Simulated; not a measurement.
Steps of a relaxation of `C[O][Ge]([F])([F])[F]` with RKS PBE-D4/def2-SVP.

```sh
$ dft run in.yaml --threads 2 --pin off --events-out ev --progress --plain --max-ram 32768MiB --backend cpu
```

```yaml
crystal:
  periodic: [false, false, false]
  atoms:
    - {symbol: C, position_ang: [0.227900, -1.135300, 0.778700]}
    - {symbol: O, position_ang: [0.987700, -0.294900, -0.054900]}
    - {symbol: Ge, position_ang: [-0.075000, 1.005900, -0.772700]}
    - {symbol: F, position_ang: [-1.258400, 0.298800, -1.715500]}
    - {symbol: F, position_ang: [0.941800, 2.019600, -1.812500]}
    - {symbol: F, position_ang: [-0.734800, 1.997500, 0.525000]}
    - {symbol: H, position_ang: [0.831900, -1.891200, 1.211400]}
    - {symbol: H, position_ang: [-0.589800, -1.563800, 0.173100]}
    - {symbol: H, position_ang: [-0.242800, -0.483000, 1.650300]}
basis:
  gaussian: {orbitals: def2-SVP}
hamiltonian: {xc: pbe, dispersion: d4}
relax: {f_tol: 0.03, max_steps: 200}
```

Positions (Å) and forces (eV/Å) along the path, 6 of 6 steps:

```xyz
9
step=1 energy=-67768.9645 eV
C     0.228   -1.135    0.779   -2.258    2.312    0.940
O     0.988   -0.295   -0.055   -0.048    1.546   -1.058
Ge   -0.075    1.006   -0.773    3.391    0.983    1.370
F    -1.258    0.299   -1.716   -1.661   -0.686   -1.060
F     0.942    2.020   -1.812   -0.848   -0.669    0.772
F    -0.735    1.998    0.525    0.101   -0.452   -0.734
H     0.832   -1.891    1.211    1.097   -1.224    0.574
H    -0.590   -1.564    0.173   -0.325   -0.520    0.275
H    -0.243   -0.483    1.650    0.551   -1.291   -1.079
9
step=2 energy=-67769.2893 eV
C     0.212   -1.136    0.798   -0.874    0.393    0.600
O     0.949   -0.276   -0.070   -0.406    0.696   -0.363
Ge   -0.041    1.033   -0.797    1.560    0.336    0.708
F    -1.285    0.377   -1.756   -0.766   -0.259   -0.470
F     0.955    2.046   -1.809   -0.362   -0.392    0.383
F    -0.730    2.033    0.458    0.035   -0.222   -0.344
H     0.900   -1.878    1.220    0.315   -0.253    0.012
H    -0.615   -1.664    0.264    0.153   -0.029    0.042
H    -0.257   -0.582    1.676    0.344   -0.269   -0.568
9
step=3 energy=-67769.3598 eV
C     0.198   -1.144    0.815    0.182   -0.389   -0.025
O     0.898   -0.266   -0.077   -0.118    0.039   -0.039
Ge   -0.031    1.040   -0.796   -0.011   -0.028   -0.009
F    -1.328    0.446   -1.783    0.002    0.025    0.029
F     0.990    2.017   -1.778    0.073    0.004   -0.043
F    -0.739    2.054    0.416   -0.056    0.010    0.016
H     0.955   -1.856    1.215   -0.133    0.100   -0.056
H    -0.599   -1.734    0.303    0.122    0.113   -0.005
H    -0.254   -0.604    1.668   -0.061    0.126    0.130
9
step=4 energy=-67769.3642 eV
C     0.202   -1.150    0.821    0.036   -0.096   -0.010
O     0.889   -0.262   -0.074   -0.030    0.014    0.008
Ge   -0.035    1.044   -0.797   -0.039   -0.029   -0.017
F    -1.332    0.454   -1.786    0.022    0.026    0.029
F     1.001    2.008   -1.778    0.037   -0.009   -0.011
F    -0.753    2.063    0.406   -0.024    0.006    0.002
H     0.957   -1.864    1.208   -0.018    0.041   -0.022
H    -0.593   -1.729    0.302    0.017    0.021    0.001
H    -0.248   -0.611    1.681   -0.002    0.026    0.019
9
step=5 energy=-67769.3654 eV
C     0.204   -1.156    0.824    0.013    0.043   -0.007
O     0.877   -0.258   -0.070   -0.006   -0.010    0.022
Ge   -0.041    1.048   -0.798   -0.025   -0.001   -0.013
F    -1.336    0.467   -1.792    0.010    0.009    0.009
F     1.016    1.995   -1.775    0.005   -0.008    0.007
F    -0.767    2.076    0.394    0.002   -0.001   -0.005
H     0.967   -1.865    1.199    0.010   -0.008    0.001
H    -0.592   -1.733    0.307   -0.014   -0.012    0.001
H    -0.239   -0.622    1.693    0.006   -0.012   -0.015
9
step=6 energy=-67769.3656 eV
C     0.206   -1.156    0.826   -0.009   -0.013    0.011
O     0.872   -0.253   -0.065    0.008    0.009   -0.010
Ge   -0.045    1.050   -0.799   -0.001    0.006    0.002
F    -1.337    0.471   -1.798    0.002   -0.001    0.001
F     1.022    1.990   -1.772    0.000   -0.001    0.000
F    -0.774    2.082    0.387   -0.001    0.001   -0.003
H     0.971   -1.869    1.191    0.002    0.000   -0.001
H    -0.594   -1.731    0.312   -0.002   -0.002   -0.002
H    -0.233   -0.630    1.701    0.001    0.002    0.001
```

It took 2 min on 2 threads of a server CPU on a shared host, with 0.49 GiB of host memory at the peak.

Hardware for the timed runs behind this: 2 threads (processor not recorded), plus one NVIDIA H100 GPU for 3 of the runs. Some GPUs were shared with other jobs. The program was a development build.
